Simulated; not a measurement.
Ac XIII, 77 electrons, occupied as [Xe] 4f14 5d9.

Calculated with a radial shooting solver on a logarithmic mesh with Libxc functionals: Dirac Kohn-Sham, PBE, spin-unpolarised, spherical densities, finite nucleus; open shells fill j = l - 1/2 first; Fermi nuclear charge, rms radius 5.6697 fm.

Energy parts (hartree):
| part | energy |
|---|---|
| total | -25735.0984 |
| kinetic | 30960.0246 |
| electron-nucleus | -65405.2515 |
| Hartree | 9154.3219 |
| exchange-correlation | -444.1934 |

Orbitals (lengths in bohr, moments of r in powers of bohr):
orbital  occ.  eigenvalue (hartree)       <r^4>  <1/r>  small-component weight
1s1/2       2             -3930.010   2.337e-07  115.6                1.18e-01
2s1/2       2             -730.2506  0.00003223  29.03                2.76e-02
2p1/2       2             -704.2140  0.00001858  29.00                2.78e-02
2p3/2       4             -584.7866  0.00003334  21.93                2.38e-02
3s1/2       2             -187.0303    0.001149  10.60                9.43e-03
3p1/2       2             -175.0776   0.0009795  10.51                9.39e-03
3p3/2       4             -147.8036    0.001501  8.650                8.22e-03
3d3/2       4             -128.4321   0.0009594  8.553                8.11e-03
3d5/2       6             -122.8032    0.001086  8.164                7.81e-03
4s1/2       2             -51.38180     0.02376  4.537                3.37e-03
4p1/2       2             -46.02701     0.02439  4.430                3.28e-03
4p3/2       4             -39.03046     0.03612  3.789                2.83e-03
4d3/2       4             -30.37658     0.03878  3.605                2.62e-03
4d5/2       6             -29.07739     0.04331  3.469                2.51e-03
4f5/2       6             -17.73771     0.04941  3.188                2.17e-03
4f7/2       8             -17.40942     0.05216  3.137                2.12e-03
5s1/2       2             -15.98697      0.4389  2.000                1.06e-03
5p1/2       2             -13.94550      0.5288  1.894                9.72e-04
5p3/2       4             -12.32104      0.7660  1.668                8.33e-04
5d3/2       4              -9.26963       1.221  1.469                6.72e-04
5d5/2       5              -9.01675       1.346  1.424                6.44e-04

The highest occupied level is 5d5/2 at -245.36 eV. The electron density at the nucleus is 4.844e+06 e/bohr^3. The density falls to 0.001 e/bohr^3 at r = 2.16 bohr. For comparison, the ionisation energy in NIST's Atomic Spectra Database is 255 eV (theoretical). In exact Kohn-Sham theory the highest level is minus the ionisation energy, but local and semilocal functionals leave it too shallow, through self-interaction and a potential that decays too fast; potentials with the right tail come closer.

Beside tabulated values, note that spin-unpolarised runs miss the spin-polarisation part of the exchange energy of open shells.

Run time: the calculation behind this took 0.17 s of wall time on one thread (processor not recorded).
